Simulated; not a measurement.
Calculated with an electronic-structure code (gas phase, PBE0-D4/def2-TZVP geometries, no zero-point term in ΔE). CBS: MP2 limit from def2 TZ/QZ plus the TZ coupled-cluster correction, frozen cores. This one scheme is used for every species. DFT in def2-TZVPP. Each species was taken in one conformer, which may not be the lowest. Close contacts that the SMILES don't draw, and that count in the energies: Al···F 2.01 Å in `CB(F)[NH][AlH2]`.

`BB(C)F` + `[NH2][AlH2]` → `CB(F)[NH][AlH2]` + BH₃  (cleavage of the B–B bond)

```csv
level,ΔE (kJ/mol)
ωB97M-V,-143.7
CCSD/def2-SVP,-158.4
```

Question: What does CCSD(T)/CBS give? (Estimate.)

Answer: The calculation gave: -143.3 kJ/mol. The listed levels differ from it by -0.4, -15.1 kJ/mol.

Largest T1 diagnostic among the species: 0.012.

From PBE to PBE0 (25 % exact exchange), in def2-TZVPP and without D4, ΔE moves by −8.5 kJ/mol. In def2-TZVPP, CCSD(T) changes the Hartree–Fock value by −6.1 kJ/mol (the triples alone add −2.1 kJ/mol) and MP2 changes it by −12.5 kJ/mol.

CCSD(T)/CBS has its own doubt, a few kJ/mol and more with outer-core shells, so smaller differences from it don't rank the levels.

Wall times of runs on species here (4 to 11 atoms): CCSD(T)/def2-SVP single point (4 runs), 0.3 to 3.1 s each; PBE0-D4/def2-TZVP vibrational analysis (4 runs), 3.5 s to 1.7 min each. They ran on 2 to 4 threads of AMD EPYC 7B13 or Arm Neoverse V2 (where recorded). Some hosts were shared, and the program was a development build.
